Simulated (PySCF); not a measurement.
Several species in one continuum solvent.

Level: PBE0/pcSseg-1 in PySCF, non-relativistic, each on one gas-phase PBE0-D3(BJ)/def2-SVP geometry that isn't relaxed in the solvent. The solvent is an IEF-PCM continuum (van der Waals radii × 1.2). The model holds no explicit solvent molecules, cavitation or dispersion.

Task: Order them by E(solvent) − E(gas) in chloroform (ε = 4.711), most negative first (kcal/mol).
A. `CC1(C)[C@@H]2CCC(=O)[C@H]1C2` (nopinone)
B. `[CH3:1][P:2]1[CH2:3][CH2:4][C:5]([SiH3:6])=[C:7]1[SiH3:8]` with C1–P2–C3–C4 79°, P2–C3–C4–C5 24°, C3–C4–C5–Si6 163°, C1–P2–C7–C5 -92°
C. `[O:1]=[C:2]([OH:3])[c:4]1[cH:5][cH:6][cH:7][o:8]1` with O1–C2–O3–H 0°, O1–C2–C4–C5 1°
D. `[CH3:1][C:2]1=[CH:3][C:4](=[O:5])[CH2:6][C:7]([CH3:8])([CH3:9])[CH2:10]1` with C2–C3–C4–O5 -177°, C3–C4–C6–C7 -34°, C4–C6–C7–C8 -66°, C6–C7–C10–C2 -48° (isophorone)

Result: C (-5.9), D (-4.9), A (-4.0), B (-1.8).

| SMILES | charge | ΔE (kcal/mol) | polarisation term (kcal/mol) | HOMO shift (eV) | dipole gas (D) | dipole solvent (D) | atoms |
| --- | --- | --- | --- | --- | --- | --- | --- |
| O=C(O)c1ccco1 | 0 | -5.9 | -6.4 | +0.04 | 2.06 | 2.53 | 12 |
| CC1=CC(=O)CC(C)(C)C1 | 0 | -4.9 | -5.7 | -0.17 | 4.33 | 5.51 | 24 |
| CC1(C)[C@@H]2CCC(=O)[C@H]1C2 | 0 | -4.0 | -4.6 | -0.12 | 3.27 | 4.02 | 24 |
| CP1CCC([SiH3])=C1[SiH3] | 0 | -1.8 | -2.1 | +0.01 | 1.87 | 2.44 | 21 |

The polarisation term is half the interaction of the solute with the induced surface charges.

Run times: 8 timed runs behind this (PBE0/pcSseg-1 NMR shielding; inputs of 12 to 24 atoms) took 12 to 79 s of wall time each (median 53 s), on one thread of Arm Neoverse V1 or Arm Neoverse V2 (where recorded). Some hosts were shared with other jobs.
